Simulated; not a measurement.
The numbers below are computed, except where a source is named.
Species: Mc. Configuration: [Rn] 5f14 6d10 7s1.75 7p3 7d0.25 (fractional occupations, a model configuration).

Level of theory: scalar-relativistic Kohn-Sham, PBE, spin-polarised, spherical densities, finite nucleus; open shells are filled with parallel spins first (spin-orbit coupling, left out, can overturn this in heavy ions); Fermi nuclear charge, rms radius 6.1 fm (estimated from 0.836 A^(1/3) + 0.57 fm) (a radial shooting solver on a logarithmic mesh with Libxc functionals).

Energy parts (eV):
total: -1372172.58
kinetic: 1862090.20
electron-nucleus: -3697623.37
Hartree: 482914.11
exchange-correlation: -19553.52

Orbitals (lengths in bohr, moments of r in powers of bohr; r(max) is where P^2 peaks; r(90%) holds 90 % of the orbital's charge):
[
 {"orbital": "1s up", "occ.": "1", "eigenvalue (eV)": "-206855.1", "r(max)": "0.004877", "r(90%)": "0.0179"},
 {"orbital": "1s down", "occ.": "1", "eigenvalue (eV)": "-206855.0", "r(max)": "0.004877", "r(90%)": "0.0179"},
 {"orbital": "2s up", "occ.": "1", "eigenvalue (eV)": "-42696.07", "r(max)": "0.03246", "r(90%)": "0.0621"},
 {"orbital": "2s down", "occ.": "1", "eigenvalue (eV)": "-42696.05", "r(max)": "0.03246", "r(90%)": "0.0621"},
 {"orbital": "2p up", "occ.": "3", "eigenvalue (eV)": "-31420.84", "r(max)": "0.03070", "r(90%)": "0.0662"},
 {"orbital": "2p down", "occ.": "3", "eigenvalue (eV)": "-31420.82", "r(max)": "0.03070", "r(90%)": "0.0662"},
 {"orbital": "3s up", "occ.": "1", "eigenvalue (eV)": "-11525.38", "r(max)": "0.09458", "r(90%)": "0.152"},
 {"orbital": "3s down", "occ.": "1", "eigenvalue (eV)": "-11525.36", "r(max)": "0.09459", "r(90%)": "0.152"},
 {"orbital": "3p up", "occ.": "3", "eigenvalue (eV)": "-8529.547", "r(max)": "0.1042", "r(90%)": "0.170"},
 {"orbital": "3p down", "occ.": "3", "eigenvalue (eV)": "-8529.530", "r(max)": "0.1042", "r(90%)": "0.170"},
 {"orbital": "3d up", "occ.": "5", "eigenvalue (eV)": "-6813.386", "r(max)": "0.08664", "r(90%)": "0.162"},
 {"orbital": "3d down", "occ.": "5", "eigenvalue (eV)": "-6813.372", "r(max)": "0.08664", "r(90%)": "0.162"},
 {"orbital": "4s up", "occ.": "1", "eigenvalue (eV)": "-3343.105", "r(max)": "0.2100", "r(90%)": "0.313"},
 {"orbital": "4s down", "occ.": "1", "eigenvalue (eV)": "-3343.083", "r(max)": "0.2100", "r(90%)": "0.313"},
 {"orbital": "4p up", "occ.": "3", "eigenvalue (eV)": "-2375.148", "r(max)": "0.2376", "r(90%)": "0.357"},
 {"orbital": "4p down", "occ.": "3", "eigenvalue (eV)": "-2375.125", "r(max)": "0.2376", "r(90%)": "0.357"},
 {"orbital": "4d up", "occ.": "5", "eigenvalue (eV)": "-1723.106", "r(max)": "0.2407", "r(90%)": "0.377"},
 {"orbital": "4d down", "occ.": "5", "eigenvalue (eV)": "-1723.081", "r(max)": "0.2407", "r(90%)": "0.377"},
 {"orbital": "4f up", "occ.": "7", "eigenvalue (eV)": "-1131.751", "r(max)": "0.2023", "r(90%)": "0.368"},
 {"orbital": "4f down", "occ.": "7", "eigenvalue (eV)": "-1131.727", "r(max)": "0.2023", "r(90%)": "0.368"},
 {"orbital": "5s up", "occ.": "1", "eigenvalue (eV)": "-895.7852", "r(max)": "0.4171", "r(90%)": "0.603"},
 {"orbital": "5s down", "occ.": "1", "eigenvalue (eV)": "-895.7447", "r(max)": "0.4171", "r(90%)": "0.603"},
 {"orbital": "5p up", "occ.": "3", "eigenvalue (eV)": "-571.4748", "r(max)": "0.4818", "r(90%)": "0.707"},
 {"orbital": "5p down", "occ.": "3", "eigenvalue (eV)": "-571.4364", "r(max)": "0.4819", "r(90%)": "0.707"},
 {"orbital": "5d up", "occ.": "5", "eigenvalue (eV)": "-331.4540", "r(max)": "0.5290", "r(90%)": "0.808"},
 {"orbital": "5d down", "occ.": "5", "eigenvalue (eV)": "-331.4039", "r(max)": "0.5289", "r(90%)": "0.808"},
 {"orbital": "5f up", "occ.": "7", "eigenvalue (eV)": "-113.6088", "r(max)": "0.5767", "r(90%)": "0.980"},
 {"orbital": "5f down", "occ.": "7", "eigenvalue (eV)": "-113.5409", "r(max)": "0.5767", "r(90%)": "0.980"},
 {"orbital": "6s up", "occ.": "1", "eigenvalue (eV)": "-178.1027", "r(max)": "0.8168", "r(90%)": "1.21"},
 {"orbital": "6s down", "occ.": "1", "eigenvalue (eV)": "-177.9977", "r(max)": "0.8168", "r(90%)": "1.21"},
 {"orbital": "6p up", "occ.": "3", "eigenvalue (eV)": "-87.5431", "r(max)": "0.9940", "r(90%)": "1.53"},
 {"orbital": "6p down", "occ.": "3", "eigenvalue (eV)": "-87.4336", "r(max)": "0.9942", "r(90%)": "1.52"},
 {"orbital": "6d up", "occ.": "5", "eigenvalue (eV)": "-23.5046", "r(max)": "1.253", "r(90%)": "2.18"},
 {"orbital": "6d down", "occ.": "5", "eigenvalue (eV)": "-23.0282", "r(max)": "1.250", "r(90%)": "2.14"},
 {"orbital": "7s up", "occ.": "1", "eigenvalue (eV)": "-20.4685", "r(max)": "1.813", "r(90%)": "2.96"},
 {"orbital": "7s down", "occ.": "0.75", "eigenvalue (eV)": "-19.1334", "r(max)": "1.791", "r(90%)": "2.92"},
 {"orbital": "7p up", "occ.": "3", "eigenvalue (eV)": "-6.0901", "r(max)": "2.617", "r(90%)": "4.64"},
 {"orbital": "7d up", "occ.": "0.25", "eigenvalue (eV)": "-0.2988", "r(max)": "15.77", "r(90%)": "25.2"}
]

The highest occupied level is 7d up at -0.299 eV. The density falls to 0.001 e/bohr^3 at r = 4.80 bohr.

Empty levels of this run are not shown, since the potential may be unsettled where no density lies.

Time and hardware: the run behind this took 1.2 s (wall time) on one thread (processor not recorded).
